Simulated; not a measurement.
`C[O][SbH][SiH3]` → `[SiH3][SbH2]` + `C=O`  (β-hydride elimination)

Gas-phase electronic energies from the program, PBE0-D4/def2-TZVP geometries. CCSD(T)/CBS adds triple-zeta CCSD(T) − MP2 to the extrapolated MP2 energy (def2 sets, frozen cores). This one scheme is used for every species. DFT in def2-TZVPP. Elements past krypton have def2 core potentials. For Sb outer-core shells are correlated without core-valence functions, which leaves a few kJ/mol of doubt a bond. One conformer a species, not always the lowest.

`C[O][SbH][SiH3]`:

Cartesian coordinates in Å:
```
C 1.890 0.406 1.208
O 0.539 0.236 0.861
Sb -0.043 0.979 -0.881
Si -2.167 -0.485 -0.825
H 2.557 -0.193 0.572
H 2.215 1.455 1.150
H 2.016 0.072 2.241
H 0.748 -0.209 -1.851
H -1.833 -1.882 -0.451
H -3.132 0.081 0.153
H -2.790 -0.461 -2.177
```

`[SiH3][SbH2]`:

Cartesian coordinates in Å:
```
Si 0.776 -0.232 0.500
Sb -0.804 1.116 -1.021
H 1.119 0.598 1.685
H 2.026 -0.523 -0.251
H 0.178 -1.512 0.961
H -2.111 0.842 0.044
H -1.184 -0.288 -1.918
```

`C=O`:

Cartesian coordinates in Å:
```
C 0.004 -0.001 -0.003
O -0.997 0.117 0.639
H 0.965 -0.306 0.458
H 0.028 0.189 -1.095
```

```tsv
level	ΔE (kJ/mol)
r2SCAN-D4	98.6
r2SCANh-D4	99.1
BLYP	68.0
PBE0	91.6
LC-ωPBE	94.7
CCSD(T)/def2-TZVPP	83.4
HF/def2-QZVPP	63.6
CCSD/CBS(def2)	94.9
```

**Question.** What does CCSD(T)/CBS give? (Estimate.)

**Answer.** The calculation gave: +96.9 kJ/mol. The listed levels differ from it by 1.7, 2.2, -28.9, -5.3, -2.2, -13.5, -33.3, -2.0 kJ/mol.

Largest T1 diagnostic among the species: 0.015.

The D4 term adds +13.1 kJ/mol with B3LYP and +7.1 kJ/mol with PBE0; it sums over pairs of atoms, weighted by their polarisabilities, and B3LYP, whose exchange is more repulsive, gets the larger term. From PBE to PBE0 (25 % exact exchange), in def2-TZVPP and without D4, ΔE moves by +4.8 kJ/mol.

B3LYP here is the variant with VWN-RPA as its local correlation; programs differ in this.

CCSD(T)/CBS has its own doubt, a few kJ/mol and more with outer-core shells, so smaller differences from it don't rank the levels.

Wall-clock times of runs on species here (4 to 11 atoms): PBE0-D4/def2-TZVPP single point (3 runs), 0.35 to 3.5 s each on 2 to 4 threads; r2SCAN-D4/def2-TZVPP single point (3 runs), 0.75 to 6 s each on 2 to 4 threads; r2SCANh-D4/def2-TZVPP single point (3 runs), 0.7 to 6 s each on 2 to 4 threads; PBE0-D4/def2-TZVP relaxation (3 runs), 4.1 to 68 s each on 2 to 4 threads; MP2/def2-QZVPP single point, 25 s on 4 threads; PBE0-D4/def2-TZVP vibrational analysis (3 runs), 4 s to 2.7 min each on 2 to 4 threads. The processor was Arm Neoverse V1 (where recorded). Some hosts were shared, so the times are rough. The program was a development build.
